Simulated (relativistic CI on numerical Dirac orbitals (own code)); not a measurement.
Magnetism of Cm3+, 5f7, in a crystal field

Calculated by Dirac-Coulomb-Breit CI, KLI orbitals optimised for each configuration, QED by a radiative potential, one configuration in a parametric crystal field, unscaled Slater integrals (own radial code). With so little scaling, terms lie 10 to 35 % too far apart, which can change the order of excited levels.

Field parameters in Wybourne normalisation; cubic f-shell fields have B⁴₄ = √(5/14) B⁴₀ and B⁶₄ = −√(7/2) B⁶₀. The field is a parameter set, without covalency.

S is read from ⟨S²⟩ = S(S + 1).

Powder χT (cm³ K mol⁻¹) by Van Vleck's formula, with temperature-independent terms:

```tsv
Field	2 K	5 K	10 K	20 K	50 K	100 K	200 K	300 K
Oh, B40 = -2820, B60 = 2180 cm⁻¹	6.92	7.35	7.5	7.55	7.56	7.57	7.57	7.57
Oh, B40 = -4200, B60 = 2140 cm⁻¹	6.57	7.22	7.45	7.53	7.56	7.57	7.57	7.57
```

Task: For Oh, B40 = -4200, B60 = 2140 cm⁻¹: what effective moment follows at 300 K?

Result: μ_eff = √(8χT) = 7.78 μB. The LS value g√(J(J + 1)) of the free ion's ⁸S°7/2 level is 7.94 μB. The level holds only 87 % of that term, so intermediate coupling accounts for much of any difference.
